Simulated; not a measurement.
BF2, doublet, at a GFN2-xTB geometry; MP2/cc-pVDZ run with an electronic-structure code.

This input is right and runs as meant.

The program was given this input:
Input:
```yaml
crystal:
  periodic: [false, false, false]
  atoms:
    - {symbol: B, position_ang: [-0.00140670, 0.56005390, 0.03773480]}
    - {symbol: F, position_ang: [1.10620118, -0.15288980, -0.00904578]}
    - {symbol: F, position_ang: [-1.10541968, -0.15825125, -0.01191800]}
basis:
  gaussian:
    orbitals: cc-pVDZ
magnetization: {spin_polarized: true, initial_magnetization: 1}
correlation: {method: mp2}
```

It converges to -224.05006 Eh.

Edit:
```diff
 crystal:
-  periodic: [false, false, false]
+  periodic: [true, true, true]
   atoms:
```

Q: Predict the outcome of the edited job.

A: periodic was left true beside a Gaussian basis. The program stops before any SCF cycle: `Error: YAML parse error: error: line 2 column 3: crystal: missing field 'lattice' (a structure is typed as 'lattice' and 'atoms', a molecule's as 'atoms' in Å alone, or read from a run's directory, 'checkpoint')`.

Edit:
Input:
```diff
   atoms:
-    - {symbol: B, position_ang: [-0.00140670, 0.56005390, 0.03773480]}
-    - {symbol: F, position_ang: [1.10620118, -0.15288980, -0.00904578]}
-    - {symbol: F, position_ang: [-1.10541968, -0.15825125, -0.01191800]}
+    - {symbol: B, position_ang: [-0.00265828, 1.05834849, 0.07130844]}
+    - {symbol: F, position_ang: [2.09041727, -0.28891985, -0.01709405]}
+    - {symbol: F, position_ang: [-2.08894045, -0.29905152, -0.02252176]}
 basis:
```

Q: Predict the outcome of the edited job.

A: Coordinates in bohr were typed under position_ang. The run ends without an error, but with the wrong result: -223.63188 Eh against -224.05006 Eh for the correct input (262.4 kcal/mol). Signs: <S^2> 1.60 in place of 0.75.

Edit:
```diff
   atoms:
-    - {symbol: B, position_ang: [-0.00140670, 0.56005390, 0.03773480]}
+    - {symbol: B, position: [-0.00140670, 0.56005390, 0.03773480]}
```

Q: What happens when this is run?

A: position was typed without its unit. The program stops before any SCF cycle: `Error: invalid value for 'crystal.atoms': an atom of a molecule in open space has symbol and position_ang alone`.

Edit:
```diff
 magnetization: {spin_polarized: true, initial_magnetization: 1}
-correlation: {method: mp2}
+correlation: {method: ccsdt_}
```

Q: What happens when this is run?

A: The method is typed in another program's spelling. The program stops before any SCF cycle: `Error: YAML parse error: error: line 11 column 23: unknown variant 'ccsdt_', expected one of mp2, rpa, ccsd, ccsd_t, bccd, bccd_t, ccsdt, ccsdt_q, ccsdt_q_b, ccsdtq, fci, sc_nevpt2, fic_nevpt4_sd, fic_mrcisd_q, fic_mrcisd_q_relaxed`.

Edit:
```diff
     orbitals: cc-pVDZ
-magnetization: {spin_polarized: true, initial_magnetization: 1}
 correlation: {method: mp2}
```

Q: What does the program do after this edit?

A: The magnetization block was left out for an open shell. The run ends without an error, but with the result of another method (restricted open-shell): -224.04978 Eh against -224.05006 Eh for the correct input (0.176 kcal/mol).
